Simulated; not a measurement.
Reaction (ligand exchange at the Se–Ga bond): `C[Se][Ga]([Cl])[Cl]` + PH₃ → `C[Se]P` + `[Cl][GaH][Cl]`

Calculated with an electronic-structure code (gas phase, PBE0-D4/def2-TZVP geometries, no zero-point term in ΔE). CCSD(T)/CBS adds triple-zeta CCSD(T) − MP2 to the extrapolated MP2 energy (def2 sets, frozen cores). This one scheme is used for every species. Functionals use def2-TZVPP. HSE06 is defined as in plane-wave codes. For Ga, Se outer-core shells are correlated without core-valence functions, which leaves a few kJ/mol of doubt a bond. Scalar relativity is left out up to krypton. One conformer a species, not always the lowest.

```json
{"species": "`C[Se][Ga]([Cl])[Cl]`", "HSE06-D4 energy (Eh)": "-5286.02756"}
{"species": "PH₃", "HSE06-D4 energy (Eh)": "-343.01010"}
{"species": "`C[Se]P`", "HSE06-D4 energy (Eh)": "-2783.58577"}
{"species": "`[Cl][GaH][Cl]`", "HSE06-D4 energy (Eh)": "-2845.42123"}
```

(1) Work out ΔE.

Largest T1 diagnostic among the species: 0.013.

Results:

(1) ΔE = (-2783.58577) + (-2845.42123) − (-5286.02756) − (-343.01010) = 0.03066 Eh = +80.5 kJ/mol. CCSD(T)/CBS gives +85.1 kJ/mol.

The D4 term adds +5.1 kJ/mol with B3LYP and +3.1 kJ/mol with PBE0; it sums over pairs of atoms, weighted by their polarisabilities, and B3LYP, whose exchange is more repulsive, gets the larger term. At CCSD(T), def2-SVP lies +13.3 kJ/mol from the extrapolated value and def2-TZVPP +3.8 kJ/mol.

B3LYP here is the variant with VWN-RPA as its local correlation; programs differ in this.

Wall times of runs on species here (4 to 8 atoms): CCSD(T)/def2-SVP single point (4 runs), 0.2 to 18 s each on 2 to 4 threads; HSE06-D4/def2-TZVPP single point, 4.1 s on 2 threads; PBE0-D4/def2-TZVP relaxation (4 runs), 2.5 s to 2.1 min each on 2 to 4 threads; PBE0-D4/def2-TZVP vibrational analysis (4 runs), 8.5 s to 4.7 min each on 2 to 4 threads. The processor was Arm Neoverse V1 (where recorded). Some hosts were shared with other jobs. The program was a development build.
